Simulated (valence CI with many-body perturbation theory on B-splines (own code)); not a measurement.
Values are calculated unless marked as measured or tabulated.
## Hyperfine factors and g values of Ts CV

Level of theory: valence CI with perturbative core correlation (CI+MBPT): three valence electrons over a frozen Dirac-Fock core [Ne], radial functions for each j: 11 s, 11 p, 10 d, 8 f, 5 g, 2 h, with the one-electron correlation potential Σ1 (screened to all orders), the two-electron term Σ2, the three-electron term Σ3, Breit, model QED; selected single and double excitations, second order for the rest, scaled by the run's own slope (own B-spline code, finite nucleus).

The last digits are not significant, and no measured levels were compared; by estimate large intervals hold to a few tenths of a per cent, small ones and those within an open d or f shell to about a per cent. The start configuration was taken from a lighter ion of the sequence.

A/g_I is the dipole constant over the nuclear g factor μ/I (μ in nuclear magnetons, uniformly magnetised nucleus), B/Q the quadrupole constant per barn. Both hold the static response of the core; the bare values leave it out. Large factors of s and p1/2 electrons are usually good to 5 to 10 %; those of open d and f shells near neutrality can be off by tens of per cent, and small factors of p3/2, d and f electrons come from cancelling terms and can be off by a factor of two or in sign, in half-filled shells by more. B is blank for J = 1/2, where it vanishes, and for nearly pure S terms. Energies count from the lowest level.

Levels are named by their leading jj configuration (3d3/2^4 stands for four electrons in 3d with j = 3/2), which in mixed levels can hold well under half, so a name can repeat and another be missing. Letters in brackets count levels of one name in rising energy.

| Level | E (Ry) | g | A/g_I (MHz) | A/g_I bare | B/Q (MHz/b) | B/Q bare |
| --- | --- | --- | --- | --- | --- | --- |
| (3s^2 3p1/2) J=1/2 | 0.00 | 0.605 | 4.64e+07 | 4.58e+07 |  |  |
| (3s 3p1/2^2) J=1/2 | 24.01 | 1.964 | 9.69e+07 | 9.52e+07 |  |  |
| (3s^2 3p3/2) J=3/2 | 288.09 | 1.295 | 1160000 | 1140000 | 2710000 | 2690000 |
| (3s 3p1/2 3p3/2) J=3/2 [a] | 307.46 | 1.564 | 1.53e+07 | 1.50e+07 | 2250000 | 2230000 |
| (3s 3p1/2 3p3/2) J=5/2 | 309.92 | 1.290 | 2.94e+07 | 2.89e+07 | 2550000 | 2530000 |
| (3s 3p1/2 3p3/2) J=3/2 [b] | 312.19 | 0.972 | 6010000 | 5940000 | 928000 | 922000 |
| (3s 3p1/2 3p3/2) J=1/2 | 313.93 | 1.300 | -4.60e+07 | -4.52e+07 |  |  |
| (3s^2 3d3/2) J=3/2 | 319.58 | 0.810 | 439000 | 479000 | 723000 | 727000 |
| (3s 3p1/2 3d3/2) J=3/2 [a] | 334.60 | 0.653 | -4740000 | -4610000 | 814000 | 817000 |
| (3p1/2^2 3p3/2) J=3/2 | 336.88 | 1.092 | 5150000 | 5080000 | 1830000 | 1810000 |
| (3s 3p1/2 3d3/2) J=5/2 | 337.54 | 0.972 | 2.91e+07 | 2.86e+07 | 428000 | 438000 |
| (3s 3p1/2 3d3/2) J=1/2 | 341.83 | 0.413 | -4.69e+07 | -4.60e+07 |  |  |
| (3s 3p1/2 3d3/2) J=3/2 [b] | 343.51 | 1.217 | 2.07e+07 | 2.04e+07 | 723000 | 721000 |
| (3p1/2^2 3d3/2) J=3/2 | 364.03 | 0.759 | 626000 | 645000 | 506000 | 515000 |
| (3s^2 3d5/2) J=5/2 | 367.04 | 1.165 | 281000 | 291000 | 480000 | 478000 |
| (3s 3p1/2 3d5/2) J=5/2 [a] | 386.82 | 1.331 | 7600000 | 7480000 | 449000 | 447000 |
| (3s 3p1/2 3d5/2) J=7/2 | 388.97 | 1.198 | 2.07e+07 | 2.04e+07 | 324000 | 324000 |
| (3s 3p1/2 3d5/2) J=5/2 [b] | 390.50 | 1.008 | 1030000 | 1050000 | 403000 | 401000 |
| (3s 3p1/2 3d5/2) J=3/2 | 390.78 | 1.112 | -2.83e+07 | -2.78e+07 | 250000 | 249000 |
| (3p1/2^2 3d5/2) J=5/2 | 415.65 | 1.166 | 192000 | 224000 | 415000 | 413000 |
| (3s 3p3/2^2) J=5/2 | 597.14 | 1.422 | 2.04e+07 | 2.00e+07 | 170000 | 168000 |
| (3s 3p3/2^2) J=1/2 | 602.20 | 1.933 | 9.72e+07 | 9.56e+07 |  |  |
| (3s 3p3/2^2) J=3/2 | 603.05 | 1.166 | -1.81e+07 | -1.77e+07 | -139000 | -138000 |
| (3p1/2 3p3/2^2) J=5/2 | 622.26 | 1.173 | 1.43e+07 | 1.41e+07 | 74700 | 74300 |
| (3p1/2 3p3/2^2) J=3/2 | 623.35 | 1.417 | -2190000 | -2150000 | -115000 | -115000 |
| (3p1/2 3p3/2^2) J=1/2 | 625.57 | 1.054 | 6.47e+07 | 6.37e+07 |  |  |
| (3s 3p3/2 3d3/2) J=3/2 [a] | 626.17 | 1.211 | 3320000 | 3280000 | 137000 | 128000 |
| (3s 3p3/2 3d3/2) J=1/2 [a] | 626.45 | 1.647 | 1.78e+07 | 1.75e+07 |  |  |
| (3s 3p3/2 3d3/2) J=7/2 | 627.04 | 1.167 | 1.46e+07 | 1.44e+07 | 3210000 | 3200000 |
| (3s 3p3/2 3d3/2) J=5/2 [a] | 627.23 | 1.119 | 4860000 | 4810000 | 1630000 | 1610000 |
| (3s 3p3/2 3d3/2) J=3/2 [b] | 631.26 | 0.987 | 5410000 | 5340000 | -1340000 | -1320000 |
| (3s 3p3/2 3d3/2) J=5/2 [b] | 632.36 | 0.977 | -1710000 | -1660000 | 1150000 | 1150000 |
| (3s 3p3/2 3d3/2) J=1/2 [b] | 633.62 | 0.598 | 3.02e+07 | 2.97e+07 |  |  |
| (3p1/2 3p3/2 3d3/2) J=5/2 [a] | 647.94 | 0.933 | 1.01e+07 | 9930000 | -208000 | -203000 |
| (3p1/2 3p3/2 3d3/2) J=3/2 [a] | 649.11 | 0.848 | 6580000 | 6500000 | -1520000 | -1500000 |
| (3p1/2 3p3/2 3d3/2) J=1/2 [a] | 649.61 | 0.151 | 2.28e+07 | 2.25e+07 |  |  |
| (3p1/2 3p3/2 3d3/2) J=7/2 | 650.12 | 0.973 | 7390000 | 7290000 | 3170000 | 3160000 |
| (3p1/2 3p3/2 3d3/2) J=3/2 [b] | 653.61 | 0.949 | -7460000 | -7310000 | 206000 | 201000 |
| (3p1/2 3p3/2 3d3/2) J=5/2 [b] | 653.68 | 1.079 | -631000 | -603000 | 2300000 | 2290000 |
| (3p1/2 3p3/2 3d3/2) J=1/2 [b] | 654.29 | 1.683 | 2.57e+07 | 2.52e+07 |  |  |

Run time: the run behind this took 92 s on one thread of Arm Neoverse V1. The host was shared with other jobs.
